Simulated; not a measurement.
# Reading a saddle point

A first-order saddle point of SiH₄O₄, singlet, PBE0-D4/def2-TZVP, with one imaginary mode of 671i cm⁻¹:

Si1  (-0.296, -0.339, -0.125)
O2  (1.348, 0.044, 0.660)
O3  (-0.582, -1.197, 1.136)
H4  (0.801, -0.564, 1.364)
O5  (-1.011, 1.108, -0.392)
O6  (0.052, -0.960, -1.577)
H7  (1.482, 0.944, 0.980)
H8  (-1.621, 1.388, 0.293)
H9  (-0.174, -0.425, -2.340)
(Å)

Program: an electronic-structure code. Basis: def2-TZVPP and def2-QZVPP. Cores are frozen in the correlated methods. Extrapolation: Hartree–Fock as exp(−7.88 √X), correlation as X^−2.97.

Q: Which contacts change along the imaginary mode, and what lies on either side? (Judge from chemistry; the calculation decides.)

A: By the calculation: The step is SiH₄O₄ ([OH][Si]([OH])([OH])[OH]) → SiH₂O₃ ([O][Si]([OH])[OH]) + H₂O (still joined by a long Si–O bond), with the molecules in contact on both sides. Shortening one way: O2–H4; lengthening the same way: Si1–O2, O3–H4.
```tsv
pair	one side (Å)	saddle (Å)	other side (Å)
O2–H4	2.72	1.08	0.98
Si1–O2	1.63	1.86	1.94
O3–H4	0.96	1.54	2.23
```

Q: Which side is lower, and how far does the saddle lie above each? (Judge from chemistry; the value comes from the calculation.)

A: Computed: The side with Si1–O2, O3–H4 short is lower by 212.2 kJ/mol; the saddle lies 226.3 kJ/mol above it and 14.1 kJ/mol above the other (CCSD(T) at an estimated basis limit (MP2 extrapolated from triple and quadruple zeta, plus CCSD(T) − MP2 in triple zeta); electronic energies).

No T1 diagnostic of these runs exceeds 0.014.

Labels in which every atom is bracketed show which atoms are joined, not bond orders.

For scale, one of the runs: CCSD(T)/def2-TZVPP, 222 basis functions, launched by `dft run in.yaml --threads 4 --pin off --events-out ev --progress --plain --max-ram 9574MiB`. Time: 91 s of wall clock on 4 CPU threads of an Arm Neoverse V2; the host was shared. Peak host memory: 3.7 GiB.
